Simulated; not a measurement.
Reaction (redistribution): `O=C(S)[SeH]` + `O=C([SiH3])O[SiH3]` → `O=C([SeH])O[SiH3]` + `O=C([SiH3])S`

Calculated with an electronic-structure code (gas phase, PBE0-D4/def2-TZVP geometries, no zero-point term in ΔE). CCSD(T)/CBS adds triple-zeta CCSD(T) − MP2 to the extrapolated MP2 energy (def2 sets, frozen cores). For Se outer-core shells are correlated without core-valence functions, which leaves a few kJ/mol of doubt a bond. Scalar relativity is left out up to krypton. One conformer a species, not always the lowest.

`O=C(S)[SeH]`:

```xyz
6

O    -0.957   -1.776    0.291
C    -0.373   -0.750    0.133
S     1.319   -0.595    0.643
Se   -1.303    0.743   -0.687
H     1.505    0.679    0.274
H    -0.191    1.700   -0.654
```

`O=C([SiH3])O[SiH3]`:

Z-matrix (Å, degrees):
```
Si
C 1 1.922
H 1 1.482 2 106.7
H 1 1.482 2 111.2 3 121.0
H 1 1.482 2 106.7 3 -118.0
O 2 1.340 1 116.0 3 -120.8
O 2 1.205 1 122.2 3 59.2
Si 6 1.701 2 117.0 1 180.0
H 8 1.479 6 110.5 2 62.0
H 8 1.480 6 102.6 2 -180.0
H 8 1.479 6 110.5 2 -62.0
```

`O=C([SeH])O[SiH3]`:

Z-matrix (Å, degrees):
```
Si
O 1 1.702
H 1 1.478 2 110.0
H 1 1.478 2 110.0 3 123.7
H 1 1.479 2 102.4 3 -118.1
C 2 1.330 1 116.9 3 -61.8
Se 6 1.917 2 113.8 1 180.0
O 6 1.197 2 124.4 1 -0.0
H 7 1.467 6 94.7 2 0.0
```

`O=C([SiH3])S`:

Cartesian coordinates in Å:
```
O 0.335 0.785 1.609
C 0.393 0.422 0.466
Si -0.953 -0.730 -0.294
S 1.705 0.893 -0.649
H -0.634 -1.017 -1.714
H -0.963 -1.976 0.507
H -2.249 -0.021 -0.177
H 2.366 1.643 0.252
```

| species | CCSD(T)/CBS(def2) energy (Eh) |
| --- | --- |
| `O=C(S)[SeH]` | -2912.89215 |
| `O=C([SiH3])O[SiH3]` | -770.18754 |
| `O=C([SeH])O[SiH3]` | -2880.61912 |
| `O=C([SiH3])S` | -802.46120 |

Question: Work out ΔE.

Answer: ΔE = (-2880.61912) + (-802.46120) − (-2912.89215) − (-770.18754) = -0.00063 Eh = -0.4 kcal/mol.

Largest T1 diagnostic among the species: 0.017.

Wall-clock times of runs on species here (6 to 11 atoms): PBE0-D4/def2-TZVP relaxation (4 runs), 25 to 65 s each on 2 to 4 threads; PBE0-D4/def2-TZVP vibrational analysis (2 runs), 1.9 to 2 min each on 2 threads. They ran on various Arm Neoverse and Intel Xeon processors. The hosts were shared with other jobs. The program was a development build.
